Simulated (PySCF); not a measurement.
The numbers are results of PBE-D3(BJ)/def2-TZVP // B3LYP-D3(BJ)/def2-SVP in PySCF, not measurements. Gas-phase values, no solvent. One relaxed conformer stands for a flexible species; it need not be the lowest. Excitations are Tamm–Dancoff values on a coarser integration grid. The basis has no diffuse functions, so Rydberg states are missing or too high.

Reference species (SMILES): `C[SiH2][GeH2][SiH2][GeH2][SiH2][GeH2][CH3]` (neutral, multiplicity 1).

The S1 excitation (TDA) comes out as 5.14 eV and the LUMO comes out as -1.47 eV.

Changed species: `C[SiH2][GeH2][SiH2][GeH2][SiH2][GeH2][SiH2][GeH2][CH3]` (n = 4; the reference has n = 3).

### Question
What does the change do to the S1 excitation (TDA) and LUMO?

### Answer
the S1 excitation (TDA) decreases by 0.45 eV, to 4.69 eV; the LUMO drops by 0.26 eV, to -1.73 eV.
